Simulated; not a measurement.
An input meant for BiCl3 (charge 0, triplet; atoms displaced at random, 0.08 Å in each coordinate).

```yaml
crystal:
  periodic: [false, false, false]
  atoms:
    - {symbol: Bi, position_ang: [0.007515, -0.091118, 0.630703]}
    - {symbol: Cl, position_ang: [1.259326, -0.005000, -0.112271]}
    - {symbol: Cl, position_ang: [-0.634871, 1.405100, -0.163592]}
    - {symbol: Cl, position_ang: [-0.685366, -1.107050, -0.219818]}
basis:
  gaussian: {orbitals: def2-SVP}
magnetization: {spin_polarized: true, initial_magnetization: 2}
hamiltonian: {xc: {name: wPBEh}}
output: {forces: true}
```

```sh
$ dft run in.yaml --threads 4 --pin off --events-out ev --progress --plain --max-ram 3916MiB
```

Output, abridged:

```
Functional definition: wPBEh
820 factors; integrals over basis functions are off by at most 1.3e-4 eV
62 factors; integrals over basis functions are off by at most 2.0e-7 eV
mean field evaluation 1: about -43306.6589 eV, gradient 1.7e1 eV
mean field evaluation 2: about -43306.9766 eV, gradient 1.5e1 eV
mean field evaluation 4: about -43307.8361 eV, gradient 5.3e-1 eV
mean field evaluation 8: about -43308.2709 eV, gradient 1.6e-1 eV
mean field evaluation 16: about -43308.2710 eV, gradient 4.1e-4 eV
mean field evaluation 32: about -43308.2154 eV, gradient 2.8e0 eV
mean field -43308.27099440 eV, -1591.5496036437 hartree, gradient 1.9e-5 eV, S^2 2.001926; 3 other end points of the search recorded, 0 dependent functions left out
reference -43308.27102635 eV, -1591.5496048177 hartree; 38, 36 occupied and 42, 44 virtual orbitals, 820 factors
Total energy: -43308.27102635 eV, -1591.5496048177 hartree
Atom 0 at     0.007515    -0.091118     0.630703 Å, force   -47.313233    39.504450   152.248548 eV/Å
Atom 1 at     1.259326    -0.005000    -0.112271 Å, force   126.149552     9.110153   -68.022840 eV/Å
Atom 2 at    -0.634871     1.405100    -0.163592 Å, force   -17.511114    37.176448   -17.132810 eV/Å
Atom 3 at    -0.685366    -1.107050    -0.219818 Å, force   -61.325205   -85.791051   -67.092898 eV/Å
Dipole moment:    -0.075411     0.113468    -0.193099 e Å
```

**Question.** What is wrong with this run?

**Answer.** The geometry is squeezed to about two thirds of its size. The run converged. The result belongs to that input, not to the species as meant.

Cost: the run behind this (4 atoms in its input) took 3.1 s of wall time on 4 threads of Arm Neoverse V2. The host was shared, so the time is rough. The program was a development build.
